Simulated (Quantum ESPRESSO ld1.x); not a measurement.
ld1.x (Quantum ESPRESSO 7.5) input

```
 &input
    zed=91.0,
    iswitch=1,
    rel=2,
    dft='SLA-VWN',
    config='[Rn] 5f2 6d1 7s0 7p0',
    rel_dist='energy',
    verbosity='high',
    lsmall=.true.,
    prefix='ld1',
    max_out_wfc=37,
    file_charge='ld1.rho',
 /
```

Output (excerpt):

```
     Program LD1 v.7.5 starts

     --------------------------- All-electron run ----------------------------

     dirac relativistic calculation

     atomic number is 91.00
     dft =SLA-VWN   lsd =0 sic =0 latt =0  beta=0.20 tr2=1.0E-14
     Exchange-correlation= SLA-VWN
                           (   1   2   0   0   0   0   0)
     mesh =2141 r(mesh) = 100.39782 a.u. xmin = -8.00 dx = 0.00800
     1 Ry =  13.60569312 eV, c = 137.03599908

     n l j   nl                  e(Ry)          e(Ha)          e(eV)
     Spin orbit split results
     1 0 0.5 1S 1( 2.00)   -8284.967515651   -4142.483757826-112722.7255519
     2 0 0.5 2S 1( 2.00)   -1541.655859088    -770.827929544 -20975.2965200
     2 1 0.5 2P 1( 2.00)   -1486.135098124    -743.067549062 -20219.8980844
     2 1 1.5 2P 1( 4.00)   -1219.787168763    -609.893584382 -16596.0498936
     3 0 0.5 3S 1( 2.00)    -388.276650155    -194.138325077  -5282.7729488
     3 1 0.5 3P 1( 2.00)    -363.063387310    -181.531693655  -4939.7290319
     3 1 1.5 3P 1( 4.00)    -301.882083143    -150.941041572  -4107.3149826
     4 0 0.5 4S 1( 2.00)     -98.784426802     -49.392213401  -1344.0305964
     4 1 0.5 4P 1( 2.00)     -87.480191826     -43.740095913  -1190.2286443
     4 1 1.5 4P 1( 4.00)     -71.601377368     -35.800688684   -974.1863677
     3 2 1.5 3D 1( 4.00)    -261.777374069    -130.888687034  -3561.6626181
     3 2 2.5 3D 1( 6.00)    -249.290096398    -124.645048199  -3391.7645502
     5 0 0.5 5S 1( 2.00)     -22.481394587     -11.240697293   -305.8749557
     5 1 0.5 5P 1( 2.00)     -18.130205913      -9.065102957   -246.6740179
     5 1 1.5 5P 1( 4.00)     -14.411541941      -7.205770971   -196.0790171
     4 2 1.5 4D 1( 4.00)     -53.543194301     -26.771597151   -728.4922705
     4 2 2.5 4D 1( 6.00)     -50.615296875     -25.307648438   -688.6561966
     6 0 0.5 6S 1( 2.00)      -4.287848643      -2.143924322    -58.3391528
     5 2 1.5 5D 1( 4.00)      -8.060569058      -4.030284529   -109.6696290
     5 2 2.5 5D 1( 6.00)      -7.513657746      -3.756828873   -102.2285215
     4 3 2.5 4F 1( 6.00)     -26.880306960     -13.440153480   -365.7252076
     4 3 3.5 4F 1( 8.00)     -26.125479941     -13.062739971   -355.4552628
     6 1 0.5 6P 1( 2.00)      -3.041811973      -1.520905987    -41.3859602
     6 1 1.5 6P 1( 4.00)      -2.431743553      -1.215871776    -33.0855565
     5 3 2.5 5F 1( 2.00)      -1.127711708      -0.563855854    -15.3432994
     5 3 3.5 5F 1( 0.00)      -1.074790436      -0.537395218    -14.6232688
     6 2 1.5 6D 1( 1.00)      -1.063482645      -0.531741322    -14.4694185
     6 2 2.5 6D 1( 0.00)      -1.016365688      -0.508182844    -13.8283597
     7 0 0.5 7S 1( 0.00)      -1.085708921      -0.542854461    -14.7718224
     7 1 0.5 7P 1( 0.00)      -0.805463635      -0.402731817    -10.9588910
     7 1 1.5 7P 1( 0.00)      -0.708421321      -0.354210660     -9.6385631
     Averaged results
     1 0     1S 1( 2.00)   -8284.967515651   -4142.483757826-112722.7255519
     2 0     2S 1( 2.00)   -1541.655859088    -770.827929544 -20975.2965200
     2 1     2P 1( 6.00)   -1308.569811884    -654.284905942 -17803.9992905
     3 0     3S 1( 2.00)    -388.276650155    -194.138325077  -5282.7729488
     3 1     3P 1( 6.00)    -322.275851199    -161.137925600  -4384.7863324
     4 0     4S 1( 2.00)     -98.784426802     -49.392213401  -1344.0305964
     4 1     4P 1( 6.00)     -76.894315521     -38.447157760  -1046.2004599
     3 2     3D 1(10.00)    -254.285007466    -127.142503733  -3459.7237774
     5 0     5S 1( 2.00)     -22.481394587     -11.240697293   -305.8749557
     5 1     5P 1( 6.00)     -15.651096599      -7.825548299   -212.9440174
     4 2     4D 1(10.00)     -51.786455846     -25.893227923   -704.5906262
     6 0     6S 1( 2.00)      -4.287848643      -2.143924322    -58.3391528
     5 2     5D 1(10.00)      -7.732422271      -3.866211136   -105.2049645
     4 3     4F 1(14.00)     -26.448977235     -13.224488618   -359.8566677
     6 1     6P 1( 6.00)      -2.635099693      -1.317549846    -35.8523578
     5 3     5F 1( 2.00)      -1.097470981      -0.548735490    -14.9318534
     6 2     6D 1( 1.00)      -1.035212471      -0.517606235    -14.0847832
     7 0     7S 1( 0.00)      -1.085708921      -0.542854461    -14.7718224
     7 1     7P 1( 0.00)      -0.740768759      -0.370384379    -10.0786724

     final scf error:  4.8E-15 reached in  35 iterations

     Etot =  -54575.211184 Ry,  -27287.605592 Ha, -742533.575497 eV

     Ekin =   66561.438131 Ry,   33280.719065 Ha,  905614.501034 eV
     Encl = -140551.776571 Ry,  -70275.888286 Ha,-1912304.339923 eV
     Eh   =   20325.040990 Ry,   10162.520495 Ha,  276536.270419 eV
     Exc  =    -909.913734 Ry,    -454.956867 Ha,  -12380.007027 eV
```

Run on one thread of a shared host, so times are rough (Intel(R) Xeon(R) Processor @ 2.60GHz): 0.98 s of CPU time, 1.3 s wall, 35 iterations on 2141 mesh points.
